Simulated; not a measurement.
Relaxation of [disilylmethane]+ (intended: bonds 2 C–H, 2 C–Si, 6 H–Si; reference geometry (rough parent molecule geometry)). Method: PBE/def2-TZVP, unrestricted as run.

Input:
```yaml
crystal:
  periodic: [false, false, false]
  atoms:
    - { symbol: Si, position_ang: [1.4455, 0.7265, 0.0136] }
    - { symbol: C, position_ang: [0.2309, -0.7285, -0.1292] }
    - { symbol: Si, position_ang: [-1.5971, -0.248, 0.0713] }
    - { symbol: H, position_ang: [2.8232, 0.2502, -0.1552] }
    - { symbol: H, position_ang: [1.1527, 1.7152, -1.0263] }
    - { symbol: H, position_ang: [1.3149, 1.3482, 1.333] }
    - { symbol: H, position_ang: [0.4853, -1.4785, 0.6203] }
    - { symbol: H, position_ang: [0.3671, -1.2112, -1.0974] }
    - { symbol: H, position_ang: [-1.969, 0.7154, -0.9669] }
    - { symbol: H, position_ang: [-1.8066, 0.3483, 1.3923] }
    - { symbol: H, position_ang: [-2.4469, -1.4376, -0.0553] }
basis:
  gaussian: { orbitals: def2-TZVP }
hamiltonian:
  xc: pbe
total_charge: 1
magnetization:
  spin_polarized: true
  initial_magnetization: 1
relax:
  f_tol: 0.004
  max_steps: 150
  escape_saddle: false
```

Output:

```
[...]
[...]
integrals: 0.07 GiB planned
1036 factors; their error is unknown
mean field: 0.63 GiB planned
mean field evaluation 1: about -16886.9455 eV, gradient 5.7e1 eV
mean field evaluation 2: about -16847.3161 eV, gradient 8.4e1 eV
mean field evaluation 4: about -16900.0141 eV, gradient 1.5e1 eV
mean field evaluation 8: about -16902.8364 eV, gradient 2.1e0 eV
mean field evaluation 16: about -16902.8745 eV, gradient 1.6e-2 eV
mean field evaluation 32: about -16901.3620 eV, gradient 1.1e1 eV
mean field evaluation 64: about -16902.6786 eV, gradient 2.8e-1 eV
mean field -16902.87452968 eV, -621.1691817860 hartree, gradient 7.4e-6 eV, S^2 0.754363; 10 other end points of the search recorded, 0 dependent functions left out
the calculation of the forces begins
reference -16902.87458001 eV, -621.1691836356 hartree; 21, 20 occupied and 132, 133 virtual orbitals, 1036 factors
relax step   1: F+E_penalty+E_count = -16902.87452968 eV  Δ(F+E_penalty+E_count) = +0.000e0 eV  max|allowed force component| = 2.462e0 eV/Å  Δτ_max = 0.0000 Å  (229 SCF iters, accepted)
these checks for a lower state are left out or cut short: starts, cluster_reference, orbital_swaps, neighbouring_geometries, increment
integrals: 0.07 GiB planned
1036 factors; their error is unknown
mean field: 0.63 GiB planned
mean field -16903.53845132 eV, -621.1935804560 hartree, gradient 2.2e-5 eV, S^2 0.754239; 1 other end points of the search recorded, 0 dependent functions left out
the calculation of the forces begins
reference -16903.53850189 eV, -621.1935823146 hartree; 21, 20 occupied and 132, 133 virtual orbitals, 1036 factors
relax step   2: F+E_penalty+E_count = -16903.53845132 eV  Δ(F+E_penalty+E_count) = -6.639e-1 eV  max|allowed force component| = 6.038e-1 eV/Å  Δτ_max = 0.1947 Å  (49 SCF iters, accepted)
these checks for a lower state are left out or cut short: starts, cluster_reference, orbital_swaps, neighbouring_geometries, increment
integrals: 0.07 GiB planned
1036 factors; their error is unknown
mean field: 0.64 GiB planned
mean field -16903.60960950 eV, -621.1961954711 hartree, gradient 2.0e-5 eV, S^2 0.753881; 0 other end points of the search recorded, 0 dependent functions left out
the calculation of the forces begins
reference -16903.60965931 eV, -621.1961973016 hartree; 21, 20 occupied and 132, 133 virtual orbitals, 1036 factors
relax step   3: F+E_penalty+E_count = -16903.60960950 eV  Δ(F+E_penalty+E_count) = -7.116e-2 eV  max|allowed force component| = 3.899e-1 eV/Å  Δτ_max = 0.1941 Å  (32 SCF iters, accepted)
these checks for a lower state are left out or cut short: starts, cluster_reference, orbital_swaps, neighbouring_geometries, increment
integrals: 0.07 GiB planned
1036 factors; their error is unknown
mean field: 0.63 GiB planned
mean field evaluation 96: about -16903.6270 eV, gradient 1.1e-5 eV
mean field -16903.62696980 eV, -621.1968334502 hartree, gradient 1.1e-5 eV, S^2 0.753882; 0 other end points of the search recorded, 0 dependent functions left out
the calculation of the forces begins
reference -16903.62701977 eV, -621.1968352865 hartree; 21, 20 occupied and 132, 133 virtual orbitals, 1036 factors
relax step   4: F+E_penalty+E_count = -16903.62696980 eV  Δ(F+E_penalty+E_count) = -1.736e-2 eV  max|allowed force component| = 1.569e-1 eV/Å  Δτ_max = 0.0529 Å  (32 SCF iters, accepted)
these checks for a lower state are left out or cut short: starts, cluster_reference, orbital_swaps, neighbouring_geometries, increment
integrals: 0.07 GiB planned
1036 factors; their error is unknown
mean field: 0.63 GiB planned
mean field -16903.62823031 eV, -621.1968797732 hartree, gradient 9.8e-6 eV, S^2 0.753811; 0 other end points of the search recorded, 0 dependent functions left out
the calculation of the forces begins
reference -16903.62828022 eV, -621.1968816073 hartree; 21, 20 occupied and 132, 133 virtual orbitals, 1036 factors
relax step   5: F+E_penalty+E_count = -16903.62823031 eV  Δ(F+E_penalty+E_count) = -1.261e-3 eV  max|allowed force component| = 1.742e-1 eV/Å  Δτ_max = 0.0098 Å  (33 SCF iters, accepted)
these checks for a lower state are left out or cut short: starts, cluster_reference, orbital_swaps, neighbouring_geometries, increment
integrals: 0.07 GiB planned
1036 factors; their error is unknown
mean field: 0.63 GiB planned
mean field -16903.62928268 eV, -621.1969184472 hartree, gradient 8.7e-6 eV, S^2 0.753822; 0 other end points of the search recorded, 0 dependent functions left out
the calculation of the forces begins
reference -16903.62933257 eV, -621.1969202806 hartree; 21, 20 occupied and 132, 133 virtual orbitals, 1036 factors
relax step   6: F+E_penalty+E_count = -16903.62928268 eV  Δ(F+E_penalty+E_count) = -1.052e-3 eV  max|allowed force component| = 2.224e-2 eV/Å  Δτ_max = 0.0093 Å  (28 SCF iters, accepted)
these checks for a lower state are left out or cut short: starts, cluster_reference, orbital_swaps, neighbouring_geometries, increment
integrals: 0.07 GiB planned
1036 factors; their error is unknown
mean field: 0.63 GiB planned
mean field -16903.62935718 eV, -621.1969211849 hartree, gradient 2.2e-5 eV, S^2 0.753832; 0 other end points of the search recorded, 0 dependent functions left out
the calculation of the forces begins
reference -16903.62940705 eV, -621.1969230177 hartree; 21, 20 occupied and 132, 133 virtual orbitals, 1036 factors
relax step   7: F+E_penalty+E_count = -16903.62935718 eV  Δ(F+E_penalty+E_count) = -7.450e-5 eV  max|allowed force component| = 7.688e-3 eV/Å  Δτ_max = 0.0028 Å  (26 SCF iters, accepted)
these checks for a lower state are left out or cut short: starts, cluster_reference, orbital_swaps, neighbouring_geometries, increment
integrals: 0.07 GiB planned
1036 factors; their error is unknown
mean field: 0.63 GiB planned
mean field -16903.62938341 eV, -621.1969221489 hartree, gradient 2.6e-5 eV, S^2 0.753837; 0 other end points of the search recorded, 0 dependent functions left out
the calculation of the forces begins
reference -16903.62943327 eV, -621.1969239810 hartree; 21, 20 occupied and 132, 133 virtual orbitals, 1036 factors
relax step   8: F+E_penalty+E_count = -16903.62938341 eV  Δ(F+E_penalty+E_count) = -2.623e-5 eV  max|allowed force component| = 4.968e-3 eV/Å  Δτ_max = 0.0035 Å  (25 SCF iters, accepted)
these checks for a lower state are left out or cut short: starts, cluster_reference, orbital_swaps, neighbouring_geometries, increment
integrals: 0.07 GiB planned
1036 factors; their error is unknown
mean field: 0.63 GiB planned
mean field -16903.62938536 eV, -621.1969222205 hartree, gradient 4.8e-5 eV, S^2 0.753835; 0 other end points of the search recorded, 0 dependent functions left out
the calculation of the forces begins
reference -16903.62943521 eV, -621.1969240525 hartree; 21, 20 occupied and 132, 133 virtual orbitals, 1036 factors
relax step   9: F+E_penalty+E_count = -16903.62938536 eV  Δ(F+E_penalty+E_count) = -1.950e-6 eV  max|allowed force component| = 3.405e-3 eV/Å  Δτ_max = 0.0008 Å  (22 SCF iters, accepted)
integrals: 0.07 GiB planned
1036 factors; their error is unknown
mean field: 0.63 GiB planned
mean field evaluation 128: about -16903.6294 eV, gradient 4.8e-5 eV
mean field -16903.62938536 eV, -621.1969222205 hartree, gradient 4.8e-5 eV, S^2 0.753835; 1 other end points of the search recorded, 0 dependent functions left out
the calculation of the forces begins
reference -16903.62943521 eV, -621.1969240525 hartree; 21, 20 occupied and 132, 133 virtual orbitals, 1036 factors
Total energy: -16903.62943521 eV, -621.1969240525 hartree
Atom 0 at     1.289697     0.813837     0.037820 Å, force    -0.000920     0.001867     0.000314 eV/Å
Atom 1 at     0.271250    -0.855909    -0.151801 Å, force     0.001082    -0.003405    -0.000642 eV/Å
Atom 2 at    -1.520304    -0.086176     0.091287 Å, force    -0.000305     0.002042     0.000418 eV/Å
Atom 3 at     2.575089     0.032703    -0.171867 Å, force    -0.000128    -0.000063     0.000013 eV/Å
Atom 4 at     0.973397     1.753561    -1.064465 Å, force     0.000749     0.000376     0.000134 eV/Å
Atom 5 at     1.142964     1.369803     1.404399 Å, force     0.000720     0.000437    -0.000100 eV/Å
Atom 6 at     0.516944    -1.576150     0.639726 Å, force     0.000148    -0.000532    -0.000084 eV/Å
Atom 7 at     0.393849    -1.297784    -1.149470 Å, force     0.000187    -0.000551    -0.000111 eV/Å
Atom 8 at    -1.846682     0.850697    -1.010491 Å, force    -0.000809    -0.000113     0.000160 eV/Å
Atom 9 at    -1.676857     0.466180     1.458237 Å, force    -0.000857    -0.000079    -0.000075 eV/Å
Atom 10 at    -2.119346    -1.470763    -0.083175 Å, force     0.000133     0.000022    -0.000027 eV/Å
Dipole moment:     0.051345    -0.162019    -0.028742 e Å
```

Vibrations at the relaxed geometry, end of the output:

```
Atom 3 at     2.575089     0.032703    -0.171867 Å, force    -0.000131    -0.000060     0.000014 eV/Å
Atom 4 at     0.973397     1.753561    -1.064465 Å, force     0.000749     0.000378     0.000133 eV/Å
Atom 5 at     1.142964     1.369803     1.404399 Å, force     0.000721     0.000436    -0.000101 eV/Å
Atom 6 at     0.516944    -1.576150     0.639726 Å, force     0.000149    -0.000533    -0.000084 eV/Å
Atom 7 at     0.393849    -1.297784    -1.149470 Å, force     0.000187    -0.000551    -0.000111 eV/Å
Atom 8 at    -1.846682     0.850697    -1.010491 Å, force    -0.000810    -0.000113     0.000160 eV/Å
Atom 9 at    -1.676857     0.466180     1.458237 Å, force    -0.000857    -0.000080    -0.000076 eV/Å
Atom 10 at    -2.119346    -1.470763    -0.083175 Å, force     0.000134     0.000025    -0.000027 eV/Å
Dipole moment:     0.051345    -0.162019    -0.028742 e Å
Vibrations: -107.09 158.12 175.26 372.18 441.76 456.98 474.30 525.16 686.37 687.80 762.47 777.29 796.91 815.24 818.37 834.90 907.15 910.63 1344.67 1996.28 2022.09 2228.85 2235.45 2256.66 2262.50 3024.56 3105.83 cm⁻¹, zero-point energy 1.926576 eV
```

Outcome: the intended bonds are there; first-order saddle, 107i cm⁻¹. The symmetry of the start probably held the run here. Following the imaginary mode down leads 1.99 kJ/mol lower, to a minimum (same bonds; C2). <S²> = 0.75. Bonds are judged by distance (1.2 times the sum of covalent radii, 1.32 for bridging hydrogen, 1.5 where pieces are held stiffly; atoms across a flat four-ring of two O, N, S or halogen bridges, and doubly bridged s-block atoms, are not joined).
